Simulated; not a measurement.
# Redistribution: CH8O3Si2 + CH8O2Si2 → CH8O4Si2 + SiH(CH3)(OH)(SiH3)

Species: CH8O3Si2 `C[SiH](O)O[SiH2]O`, singlet; CH8O2Si2 `C[SiH](O)[SiH2]O`, singlet; CH8O4Si2 `C[SiH](O)O[SiH](O)O`, singlet; SiH(CH3)(OH)(SiH3), singlet. The partners trade H for OH; both sit on Si, so the bond types are kept.

Shapes, held fixed at every level: PBE0-D4/def2-TZVP. Flexible molecules stand in one conformer, not always the lowest. Programs: an electronic-structure code. Electronic energies: no zero-point or thermal term.

```csv
level,kind,ΔE (kJ/mol),less CCSD(T)/CBS estimate
HF/def2-TZVPP,Hartree–Fock,-43.3,-4.7
PBE-D4/def2-TZVPP,GGA,-35.6,+3.0
r2SCAN-D4/def2-TZVPP,meta-GGA,-38.7,-0.1
wB97X-V/def2-TZVPP,range-separated hybrid,-35.9,+2.7
B2PLYP/def2-TZVPP,double hybrid,-37.5,+1.1
MP2/def2-TZVPP,perturbation theory,-37.2,+1.4
CCSD(T)/def2-TZVPP,coupled cluster or CI,-39.5,-0.9
CCSD(T)/CBS estimate,coupled cluster or CI,-38.6,0.0
```

The highest level, CCSD(T)/CBS estimate, gives ΔE = -38.6 kJ/mol; the levels span -43.3 to -35.6. The column of differences is taken from that level and isn't an error. No measured value is set beside it here. The CBS estimate extrapolates MP2 from def2-TZVPP and def2-QZVPP and adds CCSD(T) − MP2 in the triple-zeta set, cores frozen.

Time and hardware: 21 of the runs behind this (inputs of 12 to 15 atoms) needed 2 s to 4.4 min of wall time each (median 6 s), on 2 to 4 threads of AMD EPYC 7R13 or Arm Neoverse V2 (where recorded), plus one NVIDIA H100 GPU for 10 of the runs. Some hosts and some GPUs were shared with other jobs. The program was a development build.
